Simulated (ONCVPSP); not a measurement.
## Yb (Z = 70): ONCV pseudisation with PBE, scalar-relativistic reference atom.

ONCVPSP 4.0.1 was run on this input:

```
# ATOM AND REFERENCE CONFIGURATION
# atsym  z   nc   nv     iexc    psfile
  Yb 70.00    9    5        4      upf
#
#   n    l    f
    1    0    2.00
    2    0    2.00
    2    1    6.00
    3    0    2.00
    3    1    6.00
    3    2   10.00
    4    0    2.00
    4    1    6.00
    4    2   10.00
    4    3   14.00
    5    0    2.00
    5    1    6.00
    5    2    0.50
    6    0    1.50
#
# PSEUDOPOTENTIAL AND OPTIMIZATION
# lmax
    3
#
#   l,   rc,      ep,       ncon, nbas, qcut
    0    2.35    0.00    4    8    6.30
    1    1.75    0.00    4    9    9.90
    2    3.50    0.00    4    8    4.80
    3    1.00    0.00    4    9   14.50
#
# LOCAL POTENTIAL
# lloc, lpopt,  rc(5),   dvloc0
    4    3    0.65    4.00
#
# VANDERBILT-KLEINMAN-BYLANDER PROJECTORs
# l, nproj, debl
    0    2    3.70
    1    2    0.90
    2    2    2.50
    3    2    0.90
#
# MODEL CORE CHARGE
# icmod, fcfact, rcfact
    1    0.65    0.00
#
# LOG DERIVATIVE ANALYSIS
# epsh1, epsh2, depsh
   -4.00    5.00    0.02
#
# OUTPUT GRID
# rlmax, drl
    6.00    0.01
#
# TEST CONFIGURATIONS
# ncnf
    4
# nvcnf
#   n    l    f
    5
    4    3   14.00
    5    0    2.00
    5    1    6.00
    5    2    0.00
    6    0    2.00
#
    5
    4    3   14.00
    5    0    2.00
    5    1    6.00
    5    2    0.00
    6    0    1.00
#
    5
    4    3   14.00
    5    0    2.00
    5    1    6.00
    5    2    0.00
    6    0    0.00
#
    6
    4    3   14.00
    5    0    2.00
    5    1    6.00
    5    2    0.00
    6    0    1.00
    6    1    1.00
#
```

Command:

```bash
oncvpsp.x < Yb.dat > Yb.out
```

Output (shortened: citation, most of the input echo, consistency checks and plot data are left out):

```
ONCVPSP  (Optimized Norm-Conservinng Vanderbilt PSeudopotential)
scalar-relativistic version 4.0.1

sratom123: lschfb convergence ERROR n,l,iter=   4   3   5
```

The run stopped because the all-electron bound-state solver failed for one shell.

The run took about 0.05 s on one core of a shared server CPU.
